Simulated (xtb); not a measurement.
HO (SMILES [OH]), doublet, at a GFN2-xTB geometry, atoms displaced at random by about 0.06 Å a coordinate; GFN2-xTB (xtb).

Starting point, a job that works:

The xtb input:
```
$ xtb mol.xyz --gfn 2 --chrg 0 --uhf 1 --opt --json

# file mol.xyz
2

O      0.00616346    -0.03010228    -0.15892990
H      0.09397023     0.01571310     0.74275347
```

It converges to -4.42837 Eh.

Edit:
```diff
-$ xtb mol.xyz --gfn 2 --chrg 0 --uhf 1 --opt --json
+$ xtb mol.xyz --gfn 3 --chrg 0 --uhf 1 --opt --json
```

What does the program do after this edit?

--gfn 3 names no method. The program accepts it and gives the same energy as the correct input, -4.42837 Eh, so here the slip does no harm.

Edit:
```diff
-$ xtb mol.xyz --gfn 2 --chrg 0 --uhf 1 --opt --json
+$ xtb mol.xyz --gfn 2 --chrg 0 --uhf 1 --opt --cycles 2 --json
```

What does the program do after this edit?

--cycles 2 stops the optimiser early. The run doesn't converge: `*** FAILED TO CONVERGE GEOMETRY OPTIMIZATION IN 2 ITERATIONS ***`.

Edit:
```diff
-$ xtb mol.xyz --gfn 2 --chrg 0 --uhf 1 --opt --json
+$ xtb mol.xyz --gfn 2 --chrg 0 --uhf 1 --opt --charge=0 --json
```

What does the program do after this edit?

An option is misspelt. The program ignores the option; the run is otherwise unchanged.
